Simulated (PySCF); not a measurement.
These are PBE-D3(BJ)/def2-TZVP // PBE0-D3(BJ)/def2-SVP (PySCF) values and carry that method's errors. Gas-phase values, no solvent. One relaxed conformer stands for a flexible species; it need not be the lowest. Excitations are Tamm–Dancoff values on a coarser integration grid. The basis has no diffuse functions, so Rydberg states are missing or too high.

Reference species (SMILES): `FC(c1c(cccc1)C=C)(F)F` (C–C–C–C torsion 27°) (neutral, multiplicity 1).

```yaml
T1 excitation (TDA): 3.23 eV
HOMO–LUMO gap: 3.77 eV
```

Changed species: `C=Cc1cccc(C(F)(F)F)c1` (C–C–C–C torsion 180°).

Task: What does the change do to the T1 excitation (TDA) and HOMO–LUMO gap?

Result: the T1 excitation (TDA) decreases by 0.11 eV, to 3.12 eV; the HOMO–LUMO gap falls by 0.10 eV, to 3.67 eV.
